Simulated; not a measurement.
C$_{2}$H$_{7}$FGeO (`[CH3][Ge]([CH3])([OH])[F]`). Total charge 0; spin multiplicity 1.

Z-matrix (Å, degrees):
```
C
Ge 1 1.936
H 1 1.091 2 109.8
H 1 1.091 2 110.1 3 -119.5
H 1 1.091 2 110.3 3 120.1
C 2 1.927 1 118.8 3 177.2
O 2 1.771 1 112.1 3 -58.3
F 2 1.750 1 105.1 3 56.4
H 6 1.090 2 109.1 1 -178.2
H 6 1.090 2 110.3 1 -58.3
H 6 1.091 2 110.2 1 62.2
H 7 0.960 2 113.4 1 55.7
```

Question: List the harmonic frequencies (cm⁻¹, unscaled) at PBE0-D4/def2-TZVP. (Estimate.)

Answer: the program gave: 85, 110, 148, 179, 191, 199, 238, 269, 596, 645, 679, 721, 749, 773, 823, 840, 916, 1266, 1270, 1445, 1447, 1452, 1456, 3065, 3070, 3159, 3160, 3163, 3169, 3900.

Question: Is this a minimum?

Answer: Yes, all 30 modes are real.

Question: Give the ideal-gas thermochemistry at 298.15 K and 1 bar (rigid rotor, harmonic oscillator; point group C1, symmetry number 1).

Answer: Zero-point energy 234.4 kJ/mol; H(298) − E = 259.4 kJ/mol; entropy 376.0 J/(mol·K), of which translation 170.4, rotation 111.9, vibration 93.8; G(298) − E = 147.3 kJ/mol. Modes under 100 cm⁻¹ are hindered rotations or soft bends, so the harmonic entropy is rough.

Wall-clock times of runs on this molecule (12 atoms): PBE0-D4/def2-TZVP relaxation, 25 s; PBE0-D4/def2-TZVP vibrational analysis, 2.1 min. They ran on one NVIDIA H100 GPU, with 2 threads of AMD EPYC 7R13. The hosts and some GPUs were shared with other jobs. The program was a development build.
